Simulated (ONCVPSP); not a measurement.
## Scattering properties, ONCV potential for hafnium

- Element: Hf
- Generator: ONCVPSP 4.0.1
- Type: optimised norm-conserving Vanderbilt (ONCV)
- Functional: PBE
- Relativity: fully relativistic
- Frozen core: [Kr] 4d10 4f14
- Valence charge: 12
- Reference configuration: 5s2 5p6 5d2 6s2
- Partial waves: 5s+6s: rc 1.80 bohr, ncon 5, nbas 8, qcut 7.5 1/bohr, 2 projectors; 5p: rc 1.25 bohr, ncon 4, nbas 8, qcut 5.4 1/bohr, 1 projector; 5d: rc 2.00 bohr, ncon 4, nbas 9, qcut 4.8 1/bohr, 2 projectors, debl 1.3 Ha
- Local potential: polynomial inside 0.90 bohr (lpopt 5, dvloc0 1 Ha)
- Core correction: polynomial model core, fcfact 0.25

Open shells are filled in proportion to 2j + 1.

The phase is arctan(r·R′/R) of the radial function R(r), unwrapped; energies in Ha, scanned from -4 to 5 Ha. A pole is an energy at which the radial function vanishes at the test radius. The pseudo phase is shifted by a multiple of π to meet the all-electron one at the reference energy, and phase errors are pseudo minus all-electron; the curves can meet again beyond the range given. Levels narrower than the energy grid can be missing from the lists of poles.

```json
{"channel": "s", "radius (bohr)": "1.82", "reference energy (Ha)": "-0.19", "poles, all-electron": "-2.06", "poles, pseudo": "-2.06", "unbroken range about the reference energy with phases within 0.05 rad": "the whole range", "phase error 1 Ha above the reference energy (rad)": "-0.000"}
{"channel": "p3/2", "radius (bohr)": "1.27", "reference energy (Ha)": "-1.23", "poles, all-electron": "3.73", "poles, pseudo": "-0.13, 4.60", "unbroken range about the reference energy with phases within 0.05 rad": "-2.7 to -0.4", "phase error 1 Ha above the reference energy (rad)": "-0.120"}
{"channel": "p1/2", "radius (bohr)": "1.27", "reference energy (Ha)": "-1.51", "poles, all-electron": "2.59", "poles, pseudo": "0.61, 4.05", "unbroken range about the reference energy with phases within 0.05 rad": "below 0.2", "phase error 1 Ha above the reference energy (rad)": "-0.012"}
{"channel": "d5/2", "radius (bohr)": "2.03", "reference energy (Ha)": "-0.09", "poles, all-electron": "1.09", "poles, pseudo": "1.09", "unbroken range about the reference energy with phases within 0.05 rad": "the whole range", "phase error 1 Ha above the reference energy (rad)": "+0.000"}
{"channel": "d3/2", "radius (bohr)": "2.03", "reference energy (Ha)": "-0.11", "poles, all-electron": "1.00", "poles, pseudo": "1.00", "unbroken range about the reference energy with phases within 0.05 rad": "the whole range", "phase error 1 Ha above the reference energy (rad)": "+0.000"}
```

Note: ghosts flagged at negative energy: s at -155.6 eV, p3/2 at -2.67 eV; GHOST(+) flagged for p1/2 at 29.3 eV, d3/2 at 544.4 eV. A true bound ghost makes a file unfit for plane-wave use.

Phases in the p3/2 channel:

```
E (Ha)  all-electron  pseudo
 -3.98         0.809   0.766
 -3.50         0.628   0.578
 -3.02         0.359   0.304
 -2.54        -0.011  -0.056
 -2.06        -0.415  -0.437
 -1.58        -0.747  -0.751
 -1.10        -0.977  -0.978
 -0.62        -1.132  -1.148
 -0.14        -1.240  -1.532
  0.34        -1.318  -4.375
  0.82        -1.377  -4.465
  1.30        -1.424  -4.521
  1.78        -1.462  -4.564
  2.26        -1.494  -4.598
  2.74        -1.522  -4.627
  3.22        -1.547  -4.652
  3.70        -1.569  -4.675
  4.18        -1.591  -4.695
  4.66        -1.611  -4.715
```

Time and hardware: the ONCVPSP run behind this needed 7.5 s of wall time on one thread (processor not recorded).
